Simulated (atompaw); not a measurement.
## U: PAW (atompaw) pseudisation with LDA (PW92), scalar-relativistic reference atom.

Input for atompaw 4.2.0.5:

```
U 92
LDA-PW scalarrelativistic loggrid 2001 logderivrange -9 5 351
7 7 6 5 0 0
7 1 0
6 2 1
5 3 3
0 0 0
c
c
c
c
c
v
v
c
c
c
c
v
v
c
c
v
v
c
v
3
2.80 2.65 2.20 2.10
n
n
n
y
1.75
n
custom rrkj gramschmidtortho sinc
4 0.5 troulliermartins
2.05
2.25
2.25
2.80
1.60
2.80
2.80
2.80
PWSCFOUT
UPFDX 0.0125d0 UPFXMIN -7.d0 UPFZMESH 92.d0
END
```

Command:

```bash
atompaw < U.input > U.log
```

Resulting log (summary file):

```
[... start of the log left out ...]
         rc =    2.8046297943249847
        irc =         1518
   rc_shape =    2.6532130996965644
    rc_vloc =    2.2000007497226326
    rc_core =    2.1103045633018152
   Vloc: Norm-conserving Troullier-Martins with l= 4;e=   5.0000E-01
   Projector type: RRKJ pseudization + Gram-Schmidt ortho.
   Sinc^2 compensation charge shape zeroed at   2.6532E+00

 Number of basis functions     8
 No.   n  nodes  l      Energy         Cp coeff         Occ
  1    6    5    0   -0.3534630E+01  0.1000000E+01  0.2000000E+01
  2    7    6    0   -0.3232440E+00  0.1864155E-01  0.2000000E+01
  3    6    4    1   -0.1717750E+01  0.1000000E+01  0.6000000E+01
  4    7    5    1   -0.8987660E-01 -0.5865572E-01  0.0000000E+00
  5    5    2    2   -0.7276608E+01  0.1000000E+01  0.1000000E+02
  6    6    3    2   -0.1815524E+00  0.4118284E+00  0.1000000E+01
  7    5    1    3   -0.2563587E+00  0.1000000E+01  0.3000000E+01
  8  999    2    3    0.1750000E+01 -0.3431266E+00  0.0000000E+00

 Eigenvalues of overlap operator (in the basis of projectors):
    1       -5.02548583E-02
    2        1.70636990E-02
    3        7.25093373E-01
    4        1.25859938E+00
    5        2.58680992E+00
    6        3.49631043E+00
    7        3.88350465E+01
    8        7.06557297E+03

The overlap operator has at least one negative eigenvalue!
It might be not positive definite...
Program is stopping.
This probably means that your projectors are too similar
or that your PAW basis is incomplete.
Advice: try to change your input parameters (f.i. : reference energies).
```

The run stopped because the overlap operator built from these waves and projectors is not positive definite.

The run took about 9.7 s on one core of a shared server CPU.
